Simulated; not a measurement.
Species: Pa72+. Configuration: [Ar] 4s1 (not the ground configuration).

All-electron calculation, scalar-relativistic Kohn-Sham, LDA (Slater exchange, Perdew-Wang correlation), spin-polarised, spherical densities, point nucleus; open shells are filled with parallel spins first (spin-orbit coupling, left out, can overturn this in heavy ions). Program: a radial shooting solver on a logarithmic mesh with Libxc functionals.

Energy parts (hartree):
total: -20947.0721
kinetic: 25503.5997
electron-nucleus: -48235.0587
Hartree: 2006.4316
exchange-correlation: -222.0445

Orbitals (lengths in bohr, moments of r in powers of bohr; r(max) is where P^2 peaks):
| orbital | occ. | eigenvalue (hartree) | <r^2> | <r> | r(max) |
|---|---|---|---|---|---|
| 1s up | 1 | -4377.128 | 0.0002697 | 0.01386 | 0.008280 |
| 1s down | 1 | -4377.036 | 0.0002697 | 0.01386 | 0.008280 |
| 2s up | 1 | -993.0891 | 0.003975 | 0.05783 | 0.04895 |
| 2s down | 1 | -993.0243 | 0.003975 | 0.05783 | 0.04895 |
| 2p up | 3 | -865.2232 | 0.003516 | 0.05362 | 0.04166 |
| 2p down | 3 | -865.1631 | 0.003516 | 0.05362 | 0.04166 |
| 3s up | 1 | -387.5828 | 0.02309 | 0.1421 | 0.1341 |
| 3s down | 1 | -387.4671 | 0.02307 | 0.1421 | 0.1341 |
| 3p up | 3 | -350.9195 | 0.02385 | 0.1435 | 0.1350 |
| 3p down | 3 | -350.7966 | 0.02382 | 0.1434 | 0.1350 |
| 3d up | 0 | -324.7110 | 0.01888 | 0.1279 | 0.1081 |
| 3d down | 0 | -324.6024 | 0.01886 | 0.1279 | 0.1081 |
| 4s up | 1 | -202.3380 | 0.08177 | 0.2694 | 0.2709 |
| 4s down | 0 | -201.7351 | 0.08168 | 0.2692 | 0.2706 |
| 4p up | 0 | -187.7449 | 0.08693 | 0.2767 | 0.2796 |
| 4p down | 0 | -187.1365 | 0.08686 | 0.2766 | 0.2793 |

The highest occupied level is 4s up at -5505.9 eV. The configuration is held as typed, so some empty levels lie below it. Summed over all electrons, <r^2> = 0.3005 bohr^2, which gives a Langevin (diamagnetic) susceptibility term of -0.238 x 10^-6 cm^3/mol. The density falls to 0.001 e/bohr^3 at r = 0.64 bohr.

Time and hardware: the calculation behind this took 0.14 s of wall time on one thread (processor not recorded).
